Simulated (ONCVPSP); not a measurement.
**An odd input for ONCVPSP 4.0.1 (Th (Z = 90))**

Command:

```bash
oncvpsp.x < Th.dat > Th.out
```

Input:

```
# ATOM AND REFERENCE CONFIGURATION
# atsym  z   nc   nv     iexc    psfile
  Th 90.00   13    4        4      upf
#
#   n    l    f
    1    0    2.00
    2    0    2.00
    2    1    6.00
    3    0    2.00
    3    1    6.00
    3    2   10.00
    4    0    2.00
    4    1    6.00
    4    2   10.00
    4    3   14.00
    5    0    2.00
    5    1    6.00
    5    2   10.00
    6    0    2.00
    6    1    6.00
    6    2    2.00
    7    0    2.00
#
# PSEUDOPOTENTIAL AND OPTIMIZATION
# lmax
    3
#
#   l,   rc,      ep,       ncon, nbas, qcut
    0    2.75    0.00    3    8    3.30
    1    2.30    0.00    4    8    6.90
    2    3.20    0.00    4    9    3.40
    3    2.85    0.38    4    8    3.90
#
# LOCAL POTENTIAL
# lloc, lpopt,  rc(5),   dvloc0
    4    1    1.60    3.00
#
# VANDERBILT-KLEINMAN-BYLANDER PROJECTORs
# l, nproj, debl
    0    2    1.60
    1    2    3.40
    2    3    1.80
    3    2    1.40
#
# MODEL CORE CHARGE
# icmod, fcfact, rcfact
    2    0.60    0.80
#
# LOG DERIVATIVE ANALYSIS
# epsh1, epsh2, depsh
   -3.00    5.00    0.00
#
# OUTPUT GRID
# rlmax, drl
    6.00    0.01
#
# TEST CONFIGURATIONS
# ncnf
    4
# nvcnf
#   n    l    f
    4
    6    0    2.00
    6    1    6.00
    6    2    2.00
    7    0    1.00
#
    4
    6    0    2.00
    6    1    6.00
    6    2    2.00
    7    0    0.00
#
    4
    6    0    2.00
    6    1    6.00
    6    2    1.00
    7    0    0.00
#
    4
    6    0    2.00
    6    1    6.00
    6    2    2.50
    7    0    1.50
#
```

This is an input that runs to its end, with one change: depsh set to zero.

Question: How does the run end?

Answer: The program runs through. Ghost flags: none; the largest excitation error among the 4 tests with output is 27.8 meV, as for the unchanged input. Messages: WARNING this state with energy -0.13981860; WARNING wellstate: localized bound state found for n= 5 l= 3; WARNING will be used for the first projector.

```
   5   0  2.0000  -10.38967125
   5   1  6.0000   -6.98299628
   5   2 10.0000   -3.32004509
   6   0  2.0000   -1.66656555   -1.66904403   -2.48D-03
   6   1  6.0000   -0.83974899   -0.83992459   -1.76D-04
   6   2  2.5000   -0.10252597   -0.10235714    1.69D-04
   7   0  1.5000   -0.15482162   -0.15502268   -2.01D-04

    Total energies and differences
      AE_ref= -2.64476124D+04  AE_tst= -2.64475871D+04  dif=  2.52D-02
      PS_ref= -3.63290388D+01  PS_tst= -3.63036522D+01  dif=  2.54D-02
      PSP excitation error= -1.59D-04
```

Of two timed runs behind this, the shorter took 6.3 s of wall time and the longer 8.2 s, on one thread (processor not recorded).
